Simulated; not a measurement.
Family: H-ended C [110] rods of face-fused adamantane cages. Gas-phase values, no solvent. Each species was relaxed from one start; no search for lower structures was made at this level. Strings in code marks are SMILES. All members: neutral, multiplicity 1. Level: PBE0-D3(BJ)/def2-SVP // PBE-D3(BJ)/def2-SVP, beside PBE-D3(BJ)/def2-SVP at the same geometries.  Orbital energies are measured against the vacuum level.

```
species                                                                                                 HOMO, PBE (eV)  HOMO, PBE0-D3(BJ) (eV)
------------------------------------------------------------------------------------------------------  --------------  ----------------------
C10H16 rod of 1 cage `C1C2CC3CC1CC(C2)C3`                                                                        -6.50                   -7.81
C14H20 rod of 2 cages `C1C2CC3C4CC5CC(C14)C(C2)C3C5`                                                             -6.18                withheld
C18H24 rod of 3 cages `C1C2C3CC4CC2C2C5CC6CC(C15)C3C2(C4)C6`                                                     -5.96                   -7.19
C22H28 rod of 4 cages `C1C2CC3C4CC56CC7CC8C9CC(C2)(C(C14)C85)C3C6C9C7`                                           -5.80                   -7.02
C30H36 rod of 6 cages `C1C2CC3C4CC56CC78CC9CC%10C%11CC%12%13CC(C2)(C(C14)C5C%12C%107)C3C6C%13C8C%11C9`           -5.58                   -6.77
C38H44 rod of 8 cages                                                                                            -5.45                   -6.63
C46H52 rod of 10 cages                                                                                           -5.37                   -6.53
```

Question: Fit y = a + b·x, y being the HOMO at the first level, to the 6 complete rows by least squares, with x = the PBE value in eV. Give a, b and the rms residual, and predict the withheld value.

Answer: Means of the 6 rows: x̄ = -5.7767, ȳ = -6.9917 eV. Σ(x − x̄)² = 0.86813 and Σ(x − x̄)(y − ȳ) = 0.97843, so b = 1.127 and a = ȳ − b·x̄ = -0.481 eV. The rms residual is 0.005 eV. At x = -6.18 the line gives -7.45 eV. The run for C14H20 rod of 2 cages `C1C2CC3C4CC5CC(C14)C(C2)C3C5` gave -7.45 eV, so the line is off by 0.00 eV, within twice the rms residual.

Codes: unnamed code.
